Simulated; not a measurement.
Basis-set extrapolation for C2H6BF2N (`BCC(N)(F)F`) (PBE0-D4/def2-TZVP geometry, frozen core). Multiplicity 1, RHF reference.

```csv
,def2-TZVPP,def2-QZVPP
HF,-357.384314,-357.400249
MP2 correlation,-1.141882,-1.233835
CCSD(T) correlation,-1.219597,not run
```

Energies in hartree. Use E(X) = E(∞) + A·exp(−7.88·√X) for Hartree–Fock and E(X) = E(∞) + B·X^(−2.97) for correlation, with X = 3 and 4, and add CCSD(T) minus MP2 of the smaller set to the MP2 limit.

What is the CCSD(T) energy at the basis-set limit?

HF limit: -357.400249 + (-0.015935) × 0.13774 = -357.40244. MP2 limit: -1.233835 + (-0.091953) × 0.74074 = -1.30195. Higher-order term: -1.219597 − (-1.141882) = -0.07771. Total: -358.78210 hartree, 467.8 kJ/mol below CCSD(T)/def2-TZVPP.

Wall-clock times of runs on this molecule (12 atoms): PBE0-D4/def2-TZVPP single point, 2.7 s; CCSD(T)/def2-TZVPP single point, 3.5 min. They ran on 4 threads of AMD EPYC 9R14. The hosts were shared, so the times are rough. The program was a development build.
